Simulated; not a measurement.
An input meant for Er(CH2SiH3)3 (C3H15ErSi3) (charge 0, quartet).

```yaml
crystal:
  periodic: [false, false, false]
  atoms:
    - {symbol: Er, position_ang: [0.061630, -0.104444, -0.168262]}
    - {symbol: C, position_ang: [2.306685, 0.048868, 0.623338]}
    - {symbol: Si, position_ang: [2.948521, 0.079018, -1.104123]}
    - {symbol: H, position_ang: [2.517280, 0.978642, 1.194339]}
    - {symbol: H, position_ang: [2.640644, -0.834380, 1.209183]}
    - {symbol: H, position_ang: [1.638116, -0.063001, -1.967465]}
    - {symbol: H, position_ang: [3.523749, 1.371492, -1.617865]}
    - {symbol: H, position_ang: [3.758532, -1.092135, -1.592748]}
    - {symbol: C, position_ang: [-1.448213, 2.494593, 1.804322]}
    - {symbol: Si, position_ang: [-1.498213, 2.444593, 1.754322]}
    - {symbol: H, position_ang: [-0.610887, 2.684947, -0.548733]}
    - {symbol: H, position_ang: [-2.139706, 1.732633, -0.530352]}
    - {symbol: H, position_ang: [-2.257550, 1.373158, 2.506111]}
    - {symbol: H, position_ang: [-0.194157, 2.648228, 2.494054]}
    - {symbol: H, position_ang: [-2.288572, 3.726047, 1.916170]}
    - {symbol: C, position_ang: [-1.149950, -2.043010, 0.512714]}
    - {symbol: Si, position_ang: [-1.377923, -2.557629, -1.242899]}
    - {symbol: H, position_ang: [-0.555681, -2.763203, 1.115232]}
    - {symbol: H, position_ang: [-2.101497, -1.809818, 1.037206]}
    - {symbol: H, position_ang: [-2.760814, -2.467496, -1.830115]}
    - {symbol: H, position_ang: [-0.609872, -1.436743, -2.039744]}
    - {symbol: H, position_ang: [-0.681563, -3.803911, -1.719906]}
basis:
  gaussian: {orbitals: def2-SVP}
magnetization: {spin_polarized: true, initial_magnetization: 3}
hamiltonian: {xc: {name: PBE}, dispersion: d4}
scf: {lower_state_search: off}
output: {forces: true}
```

```sh
$ dft run in.yaml --threads 4 --pin off --events-out ev --progress --plain --max-ram 6963MiB
```

It prints (some lines left out):

```
Functional definition: PBE
basis functions trapped inside cores are left out: 1
2601 factors; their error is unknown
mean field evaluation 1: about -44172.3816 eV, gradient 8.2e2 eV
mean field evaluation 2: about -28517.9519 eV, gradient 2.3e3 eV
mean field evaluation 4: about -40327.8990 eV, gradient 1.7e3 eV
mean field evaluation 8: about -45932.2433 eV, gradient 2.1e2 eV
mean field evaluation 16: about -46078.2796 eV, gradient 2.1e0 eV
mean field evaluation 32: about -46078.4692 eV, gradient 8.3e-2 eV
a density is far from that of the atoms, so the factors are made again for it
2347 factors; integrals over basis functions are off by at most 1.2e-3 eV
mean field -46078.46758212 eV, -1693.3524505358 hartree, gradient 5.6e-6 eV, S^2 4.698717; 0 other end points of the search recorded, 0 dependent functions left out
reference -46078.46768684 eV, -1693.3524543842 hartree; 59, 56 occupied and 192, 195 virtual orbitals, 2347 factors
Total energy: -46079.06151121 eV, -1693.3742770271 hartree
Atom 0 at     0.061630    -0.104444    -0.168262 Å, force    -0.872719     1.033368    -0.055293 eV/Å
Atom 1 at     2.306685     0.048868     0.623338 Å, force    -0.256254    -0.093689     0.035002 eV/Å
Atom 2 at     2.948521     0.079018    -1.104123 Å, force     0.078331     0.040130    -0.085334 eV/Å
Atom 3 at     2.517280     0.978642     1.194339 Å, force    -0.029627    -0.007645    -0.005128 eV/Å
Atom 4 at     2.640644    -0.834380     1.209183 Å, force     0.011772     0.028375     0.021399 eV/Å
Atom 5 at     1.638116    -0.063001    -1.967465 Å, force    -0.071021    -0.023005     0.036724 eV/Å
Atom 6 at     3.523749     1.371492    -1.617865 Å, force    -0.026531    -0.034030     0.014253 eV/Å
Atom 7 at     3.758532    -1.092135    -1.592748 Å, force    -0.025553     0.005851     0.037298 eV/Å
Atom 8 at    -1.448213     2.494593     1.804322 Å, force 81855.453796 81839.553200 81825.261008 eV/Å
Atom 9 at    -1.498213     2.444593     1.754322 Å, force -81851.770953 -81841.968408 -81832.874851 eV/Å
Atom 10 at    -0.610887     2.684947    -0.548733 Å, force    -0.339353    -0.874716     0.312403 eV/Å
Atom 11 at    -2.139706     1.732633    -0.530352 Å, force     0.977141    -0.013887     0.738332 eV/Å
Atom 12 at    -2.257550     1.373158     2.506111 Å, force    -4.452368    -5.768580     2.514295 eV/Å
Atom 13 at    -0.194157     2.648228     2.494054 Å, force     5.212216     1.723091     3.225133 eV/Å
Atom 14 at    -2.288572     3.726047     1.916170 Å, force    -4.146510     6.110142     0.790382 eV/Å
Atom 15 at    -1.149950    -2.043010     0.512714 Å, force     0.237841     0.149168     0.019894 eV/Å
Atom 16 at    -1.377923    -2.557629    -1.242899 Å, force    -0.112941     0.014296    -0.096744 eV/Å
Atom 17 at    -0.555681    -2.763203     1.115232 Å, force    -0.022342     0.010154     0.020265 eV/Å
Atom 18 at    -2.101497    -1.809818     1.037206 Å, force     0.023700     0.041129    -0.003324 eV/Å
Atom 19 at    -2.760814    -2.467496    -1.830115 Å, force     0.050696     0.009297     0.021852 eV/Å
Atom 20 at    -0.609872    -1.436743    -2.039744 Å, force     0.072407     0.039855     0.041294 eV/Å
Atom 21 at    -0.681563    -3.803911    -1.719906 Å, force     0.008271     0.025903     0.031139 eV/Å
Dipole moment:     0.311647    -0.575230    -0.498011 e Å
Checks for a lower state left out: stability, starts, cluster_reference, orbital_swaps, neighbouring_geometries, increment
```

In this input one atom was put on top of another. Self-consistency was reached. The result belongs to that input, not to the species as meant.

In the def2 sets Er takes a core potential; there is no spin–orbit coupling. With an open 4f shell the SCF may have ended on a state above the lowest. The charge 0 quartet is spin-contaminated (final ⟨S²⟩ up to 4.70, 3.75 for a pure state).

Run time: the calculation behind this (22 atoms in its input) took 94 s (wall time) on 4 threads of Intel Xeon at 2.5 GHz. The host was shared with other jobs. The program was a development build.
